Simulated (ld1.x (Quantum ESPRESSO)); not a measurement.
Pseudopotential generation for tantalum (Ta): PAW, LDA (PZ), scalar-relativistic.

```json
{
  "Element": "tantalum (Ta)",
  "Generator": "ld1.x (Quantum ESPRESSO) 7.5",
  "Type": "PAW",
  "Functional": "LDA (PZ)",
  "Relativity": "scalar-relativistic",
  "Frozen core": "[Kr] 4d10 4f14 5s2",
  "Valence charge": "11",
  "Reference configuration": "5p6 5d3 6s2 6p0",
  "Partial waves": "6s (bound): rcut 2.30, rcutus 2.95 bohr; 6s channel at 1.6 Ry: rcut 2.30, rcutus 2.95 bohr; 5p (bound): rcut 2.40, rcutus 2.70 bohr; 6p (bound, empty): rcut 2.40, rcutus 2.70 bohr; 5d (bound): rcut 2.05, rcutus 2.75 bohr; 5d channel at 0.25 Ry: rcut 2.05, rcutus 2.75 bohr",
  "Local potential": "all-electron potential smoothed inside 2.65 bohr (lloc = -1)",
  "Core correction": "Bessel-smoothed model core, default radius (core density twice the valence density)",
  "Augmentation charge": "PSQ, inside the norm-conserving radii"
}
```

Question: Does the generator finish with these settings?

Answer: No. ld1.x (Quantum ESPRESSO) 7.5 stopped with "compute_chi: n is too large": near the origin the numerical χ = (ε − T − V_loc)φ did not join its small-r series within 0.05 bohr.

The run behind this lasted 0.11 s of wall time on one thread (processor not recorded).
